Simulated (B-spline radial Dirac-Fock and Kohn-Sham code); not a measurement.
**Radiative decay of the M5 hole in Ra²⁺**

System: Ra²⁺, [Xe] 4f14 5d10 6s2 6p6.

The run's input, task.json:

```json
{"items": [{
  "Z": 88,
  "q": 2,
  "cfg": [[1, 0, 2], [2, 0, 2], [2, 1, 6], [3, 0, 2], [3, 1, 6], [3, 2, 10], [4, 0, 2], [4, 1, 6], [4, 2, 10], [4, 3, 14], [5, 0, 2], [5, 1, 6], [5, 2, 10], [6, 0, 2], [6, 1, 6]],
  "A": 226,
  "rrms": 5.7211,
  "do": ["binding", "quiet", "decay"],
  "holes": ["K", "L1", "L2", "L3", "M1", "M2", "M3", "M4", "M5", "N1", "N2", "N3", "N4", "N5", "N6", "N7"]
}]}
```

Run with: `python xray_run.py task.json out`

The computed values come from a B-spline atomic structure program: one-electron (LDA, Dirac) transition rates at Dirac-Fock energies.

```tsv
line	multipole	energy (eV)	rate (s⁻¹)	share (%)
Mζ1 (M5-N3)	E1	2222.8	5.36e+12	2.86
Mα2 (M5-N6)	E1	2820.7	8.78e+12	4.68
Mα1 (M5-N7)	E1	2828.7	1.72e+14	91.7
M5-O3	E1	2947.7	1.17e+12	0.622
M5-P3	E1	3097.5	1.90e+11	0.101
```

The listed lines hold 100.0 % of the radiative rate. The radiative width is 0.123 eV in the length form and 0.124 eV in the velocity form; the two differ because the transition energies are not eigenvalue differences of the potential that gave the orbitals.
